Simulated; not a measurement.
Problem. The neptunium ion Np73+, configuration [Ar] 3d2 (the NIST ground configuration). All-electron calculation, scalar-relativistic Kohn-Sham, LDA (Slater exchange, VWN5 correlation), spin-polarised, spherical densities, finite nucleus; open shells are filled with parallel spins first (spin-orbit coupling, left out, can overturn this in heavy ions); Fermi nuclear charge, rms radius 5.7436 fm. Program: a radial shooting solver on a logarithmic mesh with Libxc functionals. Some entries of the table are withheld. Estimate them.

orbital  occ.  eigenvalue (eV)  <1/r> (bohr^-1)
1s up       1        -125007.3            124.9
1s down     1        -125006.9            124.9
2s up       1        -28261.62            29.64
2s down     1        -28247.47            29.65
2p up       3        -24449.79            24.63
2p down     3        -24437.46            24.65
3s up       1        -10931.53            11.54
3s down     1        -10913.94            11.52
3p up       3        -9843.794            10.13
3p down     3        -9826.730            10.12
3d up       2        -9062.601            9.396
3d down     0        -9041.411            9.389
4s up       0              (1)            5.937
4s down     0              (2)            5.930
4p up       0              (3)            5.386
4p down     0              (4)            5.380

Solution. 
(1) 4s up eigenvalue (eV): -5679.214
(2) 4s down eigenvalue (eV): -5672.734
(3) 4p up eigenvalue (eV): -5248.187
(4) 4p down eigenvalue (eV): -5242.028

The calculation behind this needed 0.14 s of wall time on one thread (processor not recorded).
